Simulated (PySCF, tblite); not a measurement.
Isomers of C5H9ClSSi. Calculated harmonic vibrations of the isolated species, GFN2-xTB (tblite), most abundant isotopes, no scaling. Errors from tens to a few hundred cm⁻¹ against measured bands are possible. Modes of hydrogen on silicon can be 10 to 20 % off. One conformer each.

Electronic energies: PBE0/pcSseg-1 single points on the GFN2-xTB geometries (PySCF, gas phase).

| SMILES | electronic energy, lowest = 0 (kcal/mol) |
| --- | --- |
| C=C/C(C)=C(\Cl)S[SiH3] | 0.0 |
| C=C(Cl)[C@@H]1C[C@@H]1S[SiH3] | 6.5 |
| C=C(Cl)[C@@H]1C[C@H]1S[SiH3] | 3.1 |
| [SiH3]CC(=S)C1(Cl)CC1 | 11.7 |

Task: How do GFN2-xTB zero-point energies change the relative energies?

Result: 
```
                       SMILES  ZPE (kcal/mol)  of it from modes above 1550 cm⁻¹  electronic (kcal/mol)  with ZPE, lowest = 0 (kcal/mol)  lowest mode (cm⁻¹)  rings
       C=C/C(C)=C(\Cl)S[SiH3]            74.3                              41.0                    0.0                              0.0                  15      0
 C=C(Cl)[C@@H]1C[C@H]1S[SiH3]            74.7                              39.0                    3.1                              3.5                  31      1
C=C(Cl)[C@@H]1C[C@@H]1S[SiH3]            74.9                              39.0                    6.5                              7.1                  44      1
        [SiH3]CC(=S)C1(Cl)CC1            75.1                              36.1                   11.7                             12.5                  38      1
```

The zero-point energies span 0.8 kcal/mol, from `C=C/C(C)=C(\Cl)S[SiH3]` to `[SiH3]CC(=S)C1(Cl)CC1`. The order is unchanged.

Task: And how do the electronic energies of GFN2-xTB itself compare?

Result: `C=C/C(C)=C(\Cl)S[SiH3]` 0.0; `C=C(Cl)[C@@H]1C[C@H]1S[SiH3]` 2.0; `C=C(Cl)[C@@H]1C[C@@H]1S[SiH3]` 2.6; `[SiH3]CC(=S)C1(Cl)CC1` 12.2 kcal/mol, lowest = 0. Against the energies above, taken from the same isomer `C=C/C(C)=C(\Cl)S[SiH3]`, the largest difference is 3.9 kcal/mol.

Task: What do entropy and thermal enthalpy add at 298.15 K and 1 bar (rigid rotor, harmonic oscillator, one conformer each)?

Result: 
```
                       SMILES  point group  symmetry number  S (cal/(mol K))  H − H(0) (kcal/mol)  ZPE + H − H(0) − TS (kcal/mol)
 C=C(Cl)[C@@H]1C[C@H]1S[SiH3]           C1                1            104.8                 7.30                            50.8
C=C(Cl)[C@@H]1C[C@@H]1S[SiH3]           C1                1            102.7                 7.19                            51.4
        [SiH3]CC(=S)C1(Cl)CC1           C1                1            100.3                 6.96                            52.2
```

Not tabulated: `C=C/C(C)=C(\Cl)S[SiH3]` (lowest mode only 15 cm⁻¹).

Wall time of the runs with 17 atoms in the input: PBE0/pcSseg-1 NMR shielding in PySCF (4 runs), 67 to 89 s each. They ran on one thread of Arm Neoverse N1. The hosts were shared, so the times are rough.
